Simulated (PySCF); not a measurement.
Species: C5H15PSi.
Bonds: C1–C2, C2–C3, C2–P4, P4–C5, P4–C6, C6–Si7. Hydrogens: H8, H9, H10 on C1; H11 on C2; H12, H13, H14 on C3; H15, H16, H17 on C5; H18, H19 on C6; H20, H21, H22 on Si7.

The same species was optimised twice, with GFN2-xTB and with PBE0-D3(BJ)/def2-SVP (PySCF), and the same property calculations (PySCF, gas phase) were run on both structures.

```
      coordinate  GFN2-xTB  PBE0-D3(BJ)/def2-SVP  change
      C6–Si7 (Å)     1.903                 1.885  -0.018
       C2–P4 (Å)     1.886                 1.875  -0.011
       C2–C3 (Å)     1.526                 1.524  -0.002
       P4–C6 (Å)     1.856                 1.857  +0.001
       P4–C5 (Å)     1.851                 1.850  -0.001
       C1–C2 (Å)     1.525                 1.526  +0.001
    C2–P4–C6 (°)      98.4                 100.2    +1.8
   P4–C6–Si7 (°)     112.7                 114.4    +1.7
    C5–P4–C6 (°)      97.7                  99.1    +1.4
    C1–C2–C3 (°)     109.7                 110.9    +1.2
    C2–P4–C5 (°)      98.7                  99.8    +1.1
    C3–C2–P4 (°)     109.3                 110.4    +1.1
    C1–C2–P4 (°)     110.5                 110.0    -0.5
 C1–C2–P4–C5 (°)       -63                   -67      -4
C2–P4–C6–Si7 (°)       176                   177      +1
```

Rotational constants: A = 3155, B = 925.4, C = 773.5 MHz (GFN2-xTB) against A = 3102, B = 923.4, C = 766.6 MHz (PBE0-D3(BJ)/def2-SVP). Point groups within 0.08 Å: C1 and C1.

On the GFN2-xTB structure: HOMO (eV) -6.53 [PBE0/pcSseg-1]; LUMO (eV) 0.75 [PBE0/pcSseg-1]; dipole (D) 1.47 [PBE0/pcSseg-1]; GIAO shielding of C1/C3 (mean) (ppm) 165.4 [PBE0/pcSseg-1]; GIAO shielding of C2 (ppm) 144.5 [PBE0/pcSseg-1]; GIAO shielding of P4 (ppm) 361.9 [PBE0/pcSseg-1]; GIAO shielding of C5 (ppm) 170.8 [PBE0/pcSseg-1]; GIAO shielding of C6 (ppm) 175.8 [PBE0/pcSseg-1]; GIAO shielding of Si7 (ppm) 424.8 [PBE0/pcSseg-1].

**Question.** What do these properties become on the PBE0-D3(BJ)/def2-SVP structure?

**Answer.** 
```csv
property,level,on GFN2-xTB,on PBE0-D3(BJ)/def2-SVP,change
HOMO (eV),PBE0/pcSseg-1,-6.53,-6.45,+0.08
LUMO (eV),PBE0/pcSseg-1,0.75,0.78,+0.03
dipole (D),PBE0/pcSseg-1,1.47,1.68,+0.21
"energy, GFN2-xTB geometry as zero (kcal/mol)",PBE0/pcSseg-1,0.0,-1.5,-1.5
GIAO shielding of C1/C3 (mean) (ppm),PBE0/pcSseg-1,165.4,164.0,-1.4
GIAO shielding of C2 (ppm),PBE0/pcSseg-1,144.5,146.5,+2.0
GIAO shielding of P4 (ppm),PBE0/pcSseg-1,361.9,357.4,-4.5
GIAO shielding of C5 (ppm),PBE0/pcSseg-1,170.8,169.9,-0.9
GIAO shielding of C6 (ppm),PBE0/pcSseg-1,175.8,176.1,+0.3
GIAO shielding of Si7 (ppm),PBE0/pcSseg-1,424.8,421.2,-3.6
```

The heavy atoms differ by 0.061 Å rms after alignment. Among bonds between heavy atoms C6–Si7 changes most (-0.018 Å). Changes are differences of the printed values. Neither structure is proved a minimum here.

Shape of the structure used: `[CH3:1][CH:2]([CH3:3])[P:4]([CH3:5])[CH2:6][SiH3:7]`: C1–C2–P4–C5 -67°, C2–P4–C6–Si7 177°.

Wall time of the runs with 22 atoms in the input: PBE0/pcSseg-1 NMR shielding (2 runs), 34 to 44 s each; PBE0-D3(BJ)/def2-SVP geometry optimisation, 2.5 min. They ran on one thread of Arm Neoverse V1 or Intel Xeon Platinum 8488C. Each time covers all that its run computed. The hosts were shared, so the times are rough.
